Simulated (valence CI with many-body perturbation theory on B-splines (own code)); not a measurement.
# Which ion has this spectrum?

A relativistic CI+MBPT calculation for an atom or ion with 15 electrons gives these levels (eV):

```tsv
J	Parity	E	g
3/2	odd	0.0	1.32
3/2	even	326.7	0.77
5/2	even	629.7	1.18
3/2	odd	1340.7	1.44
5/2	odd	1355.8	1.17
1/2	odd	1378.2	0.63
5/2	even	1616.8	1.43
3/2	even	1648.1	1.10
1/2	even	1658.3	1.65
5/2	even	1661.6	0.96
1/2	even	1668.3	0.50
3/2	even	1670.8	0.93
7/2	even	1677.7	0.99
5/2	even	1724.1	1.13
```

The energies are calculated, and their last digits are not significant.

(1) Which is it?
A. Cm81+
B. Cf83+
C. Bk82+
D. Am80+

Answers

(1) C. Bk82+, ground level (3s^2 3p1/2^2 3p3/2) J=3/2.

Cost: the run behind this took 3.5 min (wall time) on one thread of Intel Xeon Platinum 8259CL (Skylake/Cascade Lake). The host was shared with other jobs, which can slow a run.
